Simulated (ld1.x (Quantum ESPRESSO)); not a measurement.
**Building the TM potential for Pr (Z = 59) (PBE, scalar-relativistic).**

* Element: praseodymium
* Generator: ld1.x (Quantum ESPRESSO) 7.5
* Type: norm-conserving Troullier–Martins (Kleinman–Bylander form)
* Functional: PBE
* Relativity: scalar-relativistic
* Frozen core: [Kr]
* Valence charge: 23
* Reference configuration: 4d10 4f3 5s2 5p6 5d0.5 6s1.5 6p0
* Partial waves: 5s (bound): rc 2.25 bohr; 5p (bound): rc 1.60 bohr; 4d (bound): rc 1.10 bohr; 4f (bound): rc 1.60 bohr
* Local potential: all-electron potential smoothed inside 1.50 bohr (lloc = -2)
* Core correction: none

Occupied shells without a wave of their own: 5d, 6s. They enter only through the test configuration that unscreens the potential.

All-electron outer shells of the reference configuration (PBE, scalar-relativistic, ld1.x):

```json
{"shell": "4s", "level (eV)": "-287.92", "outermost node (bohr)": "0.32", "outermost maximum (bohr)": "0.58"}
{"shell": "4p", "level (eV)": "-214.66", "outermost node (bohr)": "0.32", "outermost maximum (bohr)": "0.60"}
{"shell": "4d", "level (eV)": "-109.92", "outermost node (bohr)": "0.30", "outermost maximum (bohr)": "0.64"}
{"shell": "5s", "level (eV)": "-38.37", "outermost node (bohr)": "0.74", "outermost maximum (bohr)": "1.35"}
{"shell": "5p", "level (eV)": "-20.86", "outermost node (bohr)": "0.79", "outermost maximum (bohr)": "1.54"}
{"shell": "6s", "level (eV)": "-3.23", "outermost node (bohr)": "1.82", "outermost maximum (bohr)": "3.90"}
{"shell": "5d", "level (eV)": "-1.66", "outermost node (bohr)": "0.91", "outermost maximum (bohr)": "2.30"}
{"shell": "6p", "level (eV)": "-1.12", "outermost node (bohr)": "2.19", "outermost maximum (bohr)": "5.26"}
{"shell": "4f", "level (eV)": "-0.66", "outermost node (bohr)": "–", "outermost maximum (bohr)": "0.69"}
```

**Question.** Does the generator finish with these settings?

**Answer.** Yes, a potential is produced.

**Question.** Estimate the cutoffs (Ry, on a coarse ladder) from which the occupation-weighted sum of valence levels, in a spherical-Bessel basis at the reference potential, stays within 10 and 1 mRy of its value at 400 Ry.

**Answer.** 180 Ry and 300 Ry.

**Question.** Does the potential have ghost states?

**Answer.** No extra level below or beside the all-electron valence levels (s, p, d, f tested).

Its largest configuration-test error is -3113 meV (4d10 4f2 5s2 5p6 5d0 6s0 6p0), which is poor. 1 of 7 tests not solved or not reliable. Not counted: 4d10 4f3 5s2 5p6 5d0 6s1 6p1 (solver errors, printed error -1.8 eV).

The run behind this took 2.8 s of wall time on one thread (processor not recorded).
